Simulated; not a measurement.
Reactions of `BN(C=C)[SiH2][SiH3]`.

Computed with an electronic-structure code on PBE0-D4/def2-TZVP structures; ΔE is electronic, products minus reactants. CBS: MP2 limit from def2 TZ/QZ plus the TZ coupled-cluster correction, frozen cores. This one scheme is used for every species. DFT in def2-TZVPP. B3LYP here is the variant with VWN-RPA as its local correlation; programs differ in this. For Br, Se outer-core shells are correlated without core-valence functions, which leaves a few kJ/mol of doubt a bond. Scalar relativity is left out up to krypton. One conformer a species, not always the lowest. Close contacts that the SMILES don't draw, and that count in the energies: S···Al 2.54 Å in `[AlH2][O]CS`; S···Al 2.50 Å in `[AlH2][O]CS[SiH3]`.

```tsv
reaction	CCSD(T)/CBS(def2) (kJ/mol)
`BN(C=C)[SiH2][SiH3]` + `C=C[SiH2]Br` → `C=C[SiH](Br)C=C` + `BN[SiH2][SiH3]`	-51
`BN(C=C)[SiH2][SiH3]` + HBr → `[SiH3][SiH2]Br` + `BNC=C`	-63
`BN(C=C)[SiH2][SiH3]` + `C[O][Zn][OH]` → `C[O][Zn][O][SiH3]` + `BN([SiH3])C=C`	-109
`BN(C=C)[SiH2][SiH3]` + `C=C(S)Cl` → `C=C(Cl)S[SiH3]` + `BN([SiH3])C=C`	-57
`BN(C=C)[SiH2][SiH3]` + `BO` → `BOC=C` + `BN[SiH2][SiH3]`	24
`BN(C=C)[SiH2][SiH3]` + `[NH2][AlH2]` → `[AlH2][NH][SiH2][SiH3]` + `BNC=C`	?
`BN(C=C)[SiH2][SiH3]` + `O[SiH2]O` → `O[SiH](O)[SiH2][SiH3]` + `BNC=C`	32
`BN(C=C)[SiH2][SiH3]` + `[AlH2][O]CS` → `[AlH2][O]CS[SiH3]` + `BN([SiH3])C=C`	?
`BN(C=C)[SiH2][SiH3]` + `N[SiH2][SeH]` → `[SiH3]N[SiH2][SeH]` + `BN([SiH3])C=C`	-56
`BN(C=C)[SiH2][SiH3]` + `COCS` → `COCS[SiH3]` + `BN([SiH3])C=C`	?
```

Problem. Fill in the missing values. (Estimate.)

Solution. The calculation gave: `BN(C=C)[SiH2][SiH3]` + `[NH2][AlH2]` → `[AlH2][NH][SiH2][SiH3]` + `BNC=C`: -18.1 kJ/mol; `BN(C=C)[SiH2][SiH3]` + `[AlH2][O]CS` → `[AlH2][O]CS[SiH3]` + `BN([SiH3])C=C`: -58.9 kJ/mol; `BN(C=C)[SiH2][SiH3]` + `COCS` → `COCS[SiH3]` + `BN([SiH3])C=C`: -58.9 kJ/mol.

Largest T1 diagnostic: 0.017, for `C[O][Zn][OH]`.

Wall times of runs on species here (2 to 16 atoms): PBE0-D4/def2-TZVPP single point (24 runs), 0.5 to 12 s each on 2 to 4 threads, plus one NVIDIA H100 GPU for 4 of the runs; PBE0-D4/def2-TZVP vibrational analysis (17 runs), 3.5 s to 3.9 min each on 2 to 4 threads, plus one NVIDIA H100 GPU for 4 of the runs. They ran on various AMD EPYC, Arm Neoverse and Intel Xeon processors (where recorded). Some hosts and some GPUs were shared with other jobs. The program was a development build.
